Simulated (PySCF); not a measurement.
## Electronic absorption of Mo(C5H4Me)2H2

Species: Mo(C5H4Me)2H2, C₁₂H₁₆Mo (singlet state).
SMILES: `[H][Mo+2]12345678([H])(<-[cH]9[cH]->1[cH]->2[c-]->3(C)[cH]->49)<-[cH]1[cH]->5[cH]->6[c-]->7(C)[cH]->81`

Method: TDDFT PBE0/def2-SVPD, vertical, gas phase, core orbitals frozen in the response, def2 core potentials past Kr (PySCF). Geometry: PBE0-D3(BJ)/def2-SVP; no solvent, vibrations or thermal averaging. Spin–orbit coupling is left out.

```tsv
state	E (eV)	λ (nm)	ν̃ (cm⁻¹)	f	main configurations (H = HOMO, L = LUMO)
S1	3.42	362.9	27560	0.0006	H→L (91%)
S2	3.72	333.5	29980	0.0012	H→L+2 (93%)
S3	3.90	317.7	31470	0.0001	H→L+3 (60%), H→L+5 (17%), H→L+7 (11%)
S4	4.10	302.5	33060	0.010	H→L+1 (90%)
S5	4.70	264.0	37870	0.0000	H→L+7 (37%), H→L+3 (32%), H→L+8 (20%)
S6	4.74	261.5	38240	0.0001	H→L+4 (88%)
S7	5.00	248.0	40330	0.079	H→L+5 (48%), H→L+7 (38%)
S8	5.13	241.9	41340	0.0009	H→L+6 (86%)
S9	5.30	233.9	42760	0.0085	H→L+8 (60%), H→L+5 (25%)
S10	5.31	233.4	42840	0.0047	H→L+9 (68%), H→L+10 (20%)
```

Triplets, Tamm–Dancoff:

| state | E (eV) | λ (nm) | main configurations (H = HOMO, L = LUMO) |
| --- | --- | --- | --- |
| T1 | 3.00 | 413.9 | H→L (85%) |
| T2 | 3.18 | 390.1 | H→L+2 (89%) |
| T3 | 3.40 | 365.0 | H→L+3 (51%), H→L+5 (18%), H→L+7 (14%) |
| T4 | 3.82 | 324.4 | H→L+1 (84%) |

The lowest singlet lies at 3.42 eV (363 nm, ultraviolet) and is very weak; its leading configuration is HOMO→LUMO (91%). The most intense listed level is S7 at 5.00 eV (248 nm, f = 0.079), 1.58 eV above S1. For S1 the Löwdin share of molybdenum is 66% in HOMO and 34% in LUMO. Weighted by f, the mean energy of these states is 4.93 eV. Of the 10 states listed, 2 reach f = 0.01 and 3 stay under 0.0005. Orbital energies (eV): HOMO-3 -7.61, HOMO-2 -7.32, HOMO-1 -6.95, HOMO -4.86, LUMO 0.07, LUMO+1 0.58, LUMO+2 0.67. No computed singlet lies in the visible range (380 to 750 nm); the lowest, at 363 nm, stands 0.15 eV above its violet end (3.26 eV); a Tamm–Dancoff triplet lies at 414 nm, without intensity as long as spin–orbit coupling is left out. Only the lowest 10 singlets were computed, as vertical energies without vibronic structure.

Run time: the TDDFT PBE0/def2-SVPD run behind this (29 atoms in its input) took 1.8 min of wall time on 2 threads of AMD EPYC 9R45, with a peak memory of 3.3 GiB. The host was shared with other jobs.
